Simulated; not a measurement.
U IV, 89 electrons, occupied as [Rn] 5f3. Method: scalar-relativistic Kohn-Sham, BLYP, spin-polarised, spherical densities, point nucleus; open shells are filled with parallel spins first (spin-orbit coupling, left out, can overturn this in heavy ions); computed with a radial shooting solver on a logarithmic mesh with Libxc functionals.

Local quantities along the radius. ELF = 1/(1 + alpha^2) is the electron localisation function; alpha = (tau - tau_W)/tau_unif compares the Pauli kinetic energy density with that of the uniform gas (summed over spins); 4 pi r^2 rho is in e/bohr. tau is taken from the large components.

| r (bohr) | ELF | alpha | 4 pi r^2 rho |
|---|---|---|---|
| 0.001141 | 1.000 | 0.02206 | 26.44 |
| 0.001522 | 0.999 | 0.02595 | 37.68 |
| 0.002047 | 0.999 | 0.03208 | 52.90 |
| 0.002752 | 0.998 | 0.04204 | 71.77 |
| 0.0037 | 0.996 | 0.05938 | 93.07 |
| 0.004934 | 0.992 | 0.09099 | 113.2 |
| 0.006634 | 0.976 | 0.1580 | 128.3 |
| 0.00892 | 0.912 | 0.3105 | 132.8 |
| 0.0119 | 0.706 | 0.6459 | 126.3 |
| 0.01599 | 0.405 | 1.212 | 117.2 |
| 0.0215 | 0.352 | 1.355 | 123.0 |
| 0.02868 | 0.565 | 0.8781 | 150.6 |
| 0.03856 | 0.740 | 0.5934 | 178.7 |
| 0.05184 | 0.645 | 0.7412 | 170.7 |
| 0.0697 | 0.368 | 1.311 | 144.4 |
| 0.09297 | 0.483 | 1.034 | 156.3 |
| 0.125 | 0.706 | 0.6457 | 172.6 |
| 0.168 | 0.462 | 1.078 | 127.7 |
| 0.2241 | 0.363 | 1.323 | 108.0 |
| 0.3013 | 0.703 | 0.6500 | 124.7 |
| 0.4051 | 0.563 | 0.8816 | 82.07 |
| 0.5404 | 0.320 | 1.459 | 44.23 |
| 0.7265 | 0.636 | 0.7565 | 36.68 |
| 0.9768 | 0.489 | 1.022 | 22.46 |
| 1.313 | 0.414 | 1.190 | 12.59 |
| 1.752 | 0.628 | 0.7688 | 7.656 |
| 2.355 | 0.500 | 0.9999 | 2.807 |
| 3.166 | 0.097 | 3.059 | 0.4777 |
| 4.223 | 0.003 | 19.27 | 0.03577 |
| 5.677 | 0.000 | 244.2 | 0.0008978 |

On this mesh the ELF has minima near r = 0.018, 0.080, 0.19, 0.54, 1.1 bohr, which separate the shells, and maxima near 0.039 (0.74), 0.12 (0.71), 0.30 (0.70), 0.73 (0.64), 1.8 (0.63).

Self-consistent cycle (total energy in hartree, residual of the potential): 1: -27955.00838, 2e+01; 2: -27975.27435, 1e+01; 3: -27979.32235, 1e+00; 4: -27978.93636, 7e-01; 5: -27979.00095, 2e-01; 6: -27979.01793, 5e-02; 7: -27979.01883, 1e-03; 8: -27979.01884, 2e-03; 9: -27979.01886, 7e-05; 10: -27979.01886, 4e-05; 11: -27979.01886, 6e-06; 12: -27979.01886, 2e-06; 13: -27979.01886, 6e-08; 14: -27979.01886, 7e-09.

Timing: the calculation behind this took 0.4 s on one thread (processor not recorded).
